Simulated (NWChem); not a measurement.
Species: C2H5FO2Si; SMILES O(CC=O)[SiH2]F

```xyz
11

O      0.2985    -3.3184    -0.0990
C     -0.1685    -2.2718     0.2512
C      0.3369    -0.9306    -0.2333
O     -0.4350     0.0926     0.3269
Si    -0.4799     1.6688    -0.1625
F      0.9247     2.3968     0.1871
H     -1.0226    -2.1954     0.9745
H      1.4019    -0.8455     0.0539
H      0.3033    -0.9331    -1.3407
H     -1.5614     2.3157     0.6111
H     -0.6432     1.7443    -1.6391
```
Atoms are numbered in this order, from 1.

Structure relaxed at the PBE0/def2-SVP level.

Problem. List the 4 lowest vertical singlet excitations from PBE0/def2-SVP, TDA (NWChem).

Solution. 
```json
[
 {"state": "S1", "energy (eV)": "4.32", "oscillator strength": "0.000", "leading excitation (squared amplitude)": "HOMO → LUMO (0.99)"},
 {"state": "S2", "energy (eV)": "7.01", "oscillator strength": "0.020", "leading excitation (squared amplitude)": "HOMO−1 → LUMO (0.97)"},
 {"state": "S3", "energy (eV)": "7.59", "oscillator strength": "0.005", "leading excitation (squared amplitude)": "HOMO−2 → LUMO (0.82)"},
 {"state": "S4", "energy (eV)": "7.67", "oscillator strength": "0.004", "leading excitation (squared amplitude)": "HOMO → LUMO+1 (0.75)"}
]
```
